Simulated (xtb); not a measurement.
xtb input (GFN2-xTB):

```bash
xtb mol.xyz --gfn 2 --ohess tight --chrg 1 --uhf 0
```
mol.xyz:
```
7

Si     1.26383745    -0.15926095     0.01221435
Si    -1.09663278     0.09856263     0.02148612
H      2.27418697     0.96398149    -0.02936379
H      2.10676180    -1.34252589     0.03379336
H     -1.58290738    -0.34958931     1.28712395
H     -1.28282323     1.51447898    -0.22911203
H     -1.59009782    -0.72192634    -1.14669410
```

Output:

```
-----------------------------------------------------------
     |                   =====================                   |
     |                           x T B                           |
     |                   =====================                   |
     |                         S. Grimme                         |
     |          Mulliken Center for Theoretical Chemistry        |
     |                    University of Bonn                     |
      -----------------------------------------------------------

   xtb is free software: you can redistribute it and/or modify it under
   the terms of the GNU Lesser General Public License as published by
   the Free Software Foundation, either version 3 of the License, or
   (at your option) any later version.

   xtb is distributed in the hope that it will be useful,
   but WITHOUT ANY WARRANTY; without even the implied warranty of
   MERCHANTABILITY or FITNESS FOR A PARTICULAR PURPOSE.  See the
   GNU Lesser General Public License for more details.

   Cite this work as:
   * C. Bannwarth, E. Caldeweyher, S. Ehlert, A. Hansen, P. Pracht,
     J. Seibert, S. Spicher, S. Grimme, WIREs Comput. Mol. Sci., 2020, 11,
     e01493. DOI: 10.1002/wcms.1493

   for GFN2-xTB:
   * C. Bannwarth, S. Ehlert and S. Grimme., J. Chem. Theory Comput., 2019,
     15, 1652-1671. DOI: 10.1021/acs.jctc.8b01176
   for GFN1-xTB:
   * S. Grimme, C. Bannwarth, P. Shushkov, J. Chem. Theory Comput., 2017,
     13, 1989-2009. DOI: 10.1021/acs.jctc.7b00118
   for GFN0-xTB:
   * P. Pracht, E. Caldeweyher, S. Ehlert, S. Grimme, ChemRxiv, 2019, preprint.
     DOI: 10.26434/chemrxiv.8326202.v1
   for GFN-FF:
   * S. Spicher and S. Grimme, Angew. Chem. Int. Ed., 2020, 59, 15665-15673.
     DOI: 10.1002/anie.202004239

   for ALPB and GBSA implicit solvation:
   * S. Ehlert, M. Stahn, S. Spicher, S. Grimme, J. Chem. Theory Comput.,
     2021, 17, 4250-4261. DOI: 10.1021/acs.jctc.1c00471

   for ddCOSMO and CPCM-X implicit solvation:
   * M. Stahn, S. Ehlert, S. Grimme, J. Phys. Chem. A,
     2023, XX, XXXX-XXXX. DOI: 10.1021/acs.jpca.3c04382

   for DFT-D4:
   * E. Caldeweyher, C. Bannwarth and S. Grimme, J. Chem. Phys., 2017,
     147, 034112. DOI: 10.1063/1.4993215
   * E. Caldeweyher, S. Ehlert, A. Hansen, H. Neugebauer, S. Spicher,
     C. Bannwarth and S. Grimme, J. Chem. Phys., 2019, 150, 154122.
     DOI: 10.1063/1.5090222
   * E. Caldeweyher, J.-M. Mewes, S. Ehlert and S. Grimme, Phys. Chem. Chem. Phys.
     2020, 22, 8499-8512. DOI: 10.1039/D0CP00502A

   for sTDA-xTB:
   * S. Grimme and C. Bannwarth, J. Chem. Phys., 2016, 145, 054103.
     DOI: 10.1063/1.4959605

   in the mass-spec context:
   * V. Asgeirsson, C. Bauer and S. Grimme, Chem. Sci., 2017, 8, 4879.
[...]

      molecular mass/u    :       61.2107012
   center of mass at/Å    :        0.0753720      -0.0086579      -0.0075181
  moments of inertia/u·Å² :        0.8721362E+01   0.9925512E+02   0.1019036E+03
rotational constants/cm⁻¹ :        0.1932913E+01   0.1698414E+00   0.1654273E+00

 * 5 selected distances

     #   Z          #   Z                                           value/Å
     1  14 Si       3   1 H                                       1.4680125
     1  14 Si       4   1 H                                       1.4685211 (max)
     2  14 Si       5   1 H                                       1.4656636 (min)
     2  14 Si       6   1 H                                       1.4674827
     2  14 Si       7   1 H                                       1.4662119

 * 1 distinct bonds (by element types)

   Z      Z             #   av. dist./Å        max./Å        min./Å
   1 H   14 Si          5     1.4671784     1.4685211     1.4656636

           -------------------------------------------------
          |               Frequency Printout                |
           -------------------------------------------------
 projected vibrational frequencies (cm⁻¹)
eigval :       -0.00    -0.00    -0.00     0.00     0.00     0.00
eigval :       14.42   250.92   367.53   406.22   456.81   561.36
eigval :      703.25   728.10   728.77   838.49  2225.79  2245.15
eigval :     2263.89  2267.49  2274.30
 reduced masses (amu)
   1:  5.67   2: 25.76   3: 24.36   4: 25.03   5: 21.78   6: 20.97   7:  1.01   8:  2.61
   9: 26.74  10:  1.92  11:  4.21  12:  5.52  13:  2.78  14:  1.98  15:  1.96  16:  1.98
  17:  2.11  18:  1.29  19:  2.13  20:  2.15  21:  1.68
 IR intensities (km·mol⁻¹)
   1:  0.76   2: 15.25   3:  9.76   4: 14.40   5:  1.38   6:  7.62   7:  0.19   8: 15.12
   9:  4.79  10: 29.80  11:  9.14  12:  2.10  13:628.97  14:128.49  15:127.33  16:117.34
  17: 39.20  18: 45.62  19:283.20  20:172.26  21: 21.65
Molecule has no symmetry elements
It seems to be the C1 point group
 Raman intensities (Ä⁴*amu⁻¹)
   1:  0.00   2:  0.00   3:  0.00   4:  0.00   5:  0.00   6:  0.00   7:  0.00   8:  0.00
   9:  0.00  10:  0.00  11:  0.00  12:  0.00  13:  0.00  14:  0.00  15:  0.00  16:  0.00
  17:  0.00  18:  0.00  19:  0.00  20:  0.00  21:  0.00
 output can be read by thermo (or use thermo option).
 writing <g98.out> molden fake output.
 recommended (thermochemical) frequency scaling factor: 1.0
           -------------------------------------------------
          |             Thermodynamic Functions             |
           -------------------------------------------------

c1  symmetry found (for desy threshold:  0.10E+00) used in thermo

          ...................................................
          :                      SETUP                      :
          :.................................................:
          :  # frequencies                          15      :
          :  # imaginary freq.                       0      :
          :  linear?                             false      :
          :  only rotor calc.                    false      :
          :  symmetry                               c1      :
          :  rotational number                       1      :
          :  scaling factor                  1.0000000      :
          :  rotor cutoff                   50.0000000 cm⁻¹ :
          :  imag. cutoff                  -20.0000000 cm⁻¹ :
          :.................................................:

    mode    ω/cm⁻¹     T·S(HO)/kcal·mol⁻¹    T·S(FR)/kcal·mol⁻¹   T·S(vib)
   ------------------------------------------------------------------------
       1     14.42    -2.17173 (  0.69%)    -1.42001 ( 99.31%)    -1.42518
       2    250.92    -0.51405 ( 99.84%)    -0.57840 (  0.16%)    -0.51415
   ------------------------------------------------------------------------

   temp. (K)  partition function   enthalpy   heat capacity  entropy
                                   cal/mol     cal/K/mol   cal/K/mol   J/K/mol
 298.15  VIB   40.0                 1799.111     11.203     10.863
         ROT  0.227E+05              888.752      2.981     22.912
         INT  0.908E+06             2687.864     14.184     33.775
         TR   0.463E+27             1481.254      4.968     38.238
         TOT                        4169.1177    19.1520    72.0128   301.3017

       T/K    H(0)-H(T)+PV         H(T)/Eh          T*S/Eh         G(T)/Eh
   ------------------------------------------------------------------------
    298.15    0.664391E-02    0.438520E-01    0.342156E-01    0.963637E-02
   ------------------------------------------------------------------------

         :::::::::::::::::::::::::::::::::::::::::::::::::::::
         ::                  THERMODYNAMIC                  ::
         :::::::::::::::::::::::::::::::::::::::::::::::::::::
         :: total free energy          -5.547770694013 Eh   ::
         ::.................................................::
         :: total energy               -5.557407068505 Eh   ::
         :: zero point energy           0.037208083909 Eh   ::
         :: G(RRHO) w/o ZPVE           -0.027571709416 Eh   ::
         :: G(RRHO) contrib.            0.009636374492 Eh   ::
         :::::::::::::::::::::::::::::::::::::::::::::::::::::

optimized geometry written to: xtbopt.xyz

           -------------------------------------------------
          | TOTAL ENERGY               -5.557407068505 Eh   |
          | TOTAL ENTHALPY             -5.513555072567 Eh   |
          | TOTAL FREE ENERGY          -5.547770694013 Eh   |
          | GRADIENT NORM               0.000157302907 Eh/α |
          | HOMO-LUMO GAP               2.778740675820 eV   |
           -------------------------------------------------

------------------------------------------------------------------------
------------------------------------------------------------------------
 total:
Note: The following floating-point exceptions are signalling: IEEE_UNDERFLOW_FLAG IEEE_DENORMAL
normal termination of xtb
 SCF:
 ANC optimizer:
 analytical hessian:
```
